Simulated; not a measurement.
`O[SiH2]OC[SiH3]` → `C[SiH](O)[SiH2]O`  (isomerisation)

Computed with an electronic-structure code on PBE0-D4/def2-TZVP structures; ΔE is electronic, products minus reactants. CCSD(T)/CBS adds triple-zeta CCSD(T) − MP2 to the extrapolated MP2 energy (def2 sets, frozen cores). One conformer a species, not always the lowest.

| species | CCSD(T)/CBS(def2) energy (Eh) |
| --- | --- |
| `O[SiH2]OC[SiH3]` | -771.43927 |
| `C[SiH](O)[SiH2]O` | -771.47293 |

(1) Work out ΔE.

Largest T1 diagnostic among the species: 0.012.

## Answers

(1) ΔE = (-771.47293) − (-771.43927) = -0.03366 Eh = -21.1 kcal/mol.

In def2-TZVPP, CCSD(T) changes the Hartree–Fock value by −4.0 kcal/mol (the triples alone add −0.3 kcal/mol) and MP2 changes it by −4.7 kcal/mol.

Wall-clock times of runs on species here: CCSD(T)/def2-TZVPP single point (2 runs), 4.2 to 4.4 min each. They ran on 4 threads of Arm Neoverse V1 or Arm Neoverse V2. Shared hosts; development build.
